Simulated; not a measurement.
Computed with an electronic-structure code on PBE0-D4/def2-TZVP structures; ΔE is electronic, products minus reactants. CBS: MP2 limit from def2 TZ/QZ plus the TZ coupled-cluster correction, frozen cores. This one scheme is used for every species. DFT in def2-TZVPP. One conformer a species, not always the lowest.

Reaction (hydrogenolysis of a C–C bond): `BC/C=C(/C)F` + H₂ → `C=C(C)F` + `BC`

```json
{"level": "ωB97M-V", "ΔE (eV)": "-0.52"}
{"level": "B2PLYP", "ΔE (eV)": "-0.61"}
{"level": "PBE0", "ΔE (eV)": "-0.52"}
{"level": "SCS-MP2/def2-QZVPP", "ΔE (eV)": "-0.54"}
```

Question: What does CCSD(T)/CBS give? (Estimate.)

Answer: the program gave: -0.53 eV. The listed levels differ from it by 0.01, -0.08, 0.01, -0.01 eV.

Largest T1 diagnostic among the species: 0.011.

In def2-TZVPP, CCSD(T) changes the Hartree–Fock value by +0.54 eV (the triples alone add +0.11 eV) and MP2 changes it by +0.67 eV. The D4 term adds +0.14 eV with B3LYP and +0.08 eV with PBE0; it sums over pairs of atoms, weighted by their polarisabilities, and B3LYP, whose exchange is more repulsive, gets the larger term.

B3LYP here is the variant with VWN-RPA as its local correlation; programs differ in this.

CCSD(T)/CBS has its own doubt, a few kJ/mol and more with outer-core shells, so smaller differences from it don't rank the levels.

Wall-clock times of runs on species here (2 to 14 atoms): PBE0-D4/def2-TZVPP single point (4 runs), 0.05 to 3.2 s each; PBE0-D4/def2-TZVP vibrational analysis (3 runs), 0.15 to 53 s each. They ran on 2 to 4 threads of Arm Neoverse V1 or Arm Neoverse V2 (where recorded). Some hosts were shared, so the times are rough. The program was a development build.
